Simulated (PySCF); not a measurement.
Level of theory: TPSSh-D3(BJ)/def2-TZVP // BP86-D3(BJ)/def2-SVP (PySCF 2.14.0). Isolated molecules, 0 K electronic values unless said otherwise. One relaxed conformer stands for a flexible species; it need not be the lowest. 

Reference species: [Mo(OH)6] (neutral, multiplicity 1).

```yaml
HOMO–LUMO gap: 3.90 eV
HOMO: -7.91 eV
```

Changed species: [Mo(OH)5(CH3)] (1 of 6 OH replaced by CH3; the reference has 0 of 6 OH replaced by CH3).

Problem. Predict the effect on the HOMO–LUMO gap and HOMO.

Solution. the HOMO–LUMO gap falls by 0.08 eV, to 3.82 eV; the HOMO rises by 0.67 eV, to -7.24 eV.
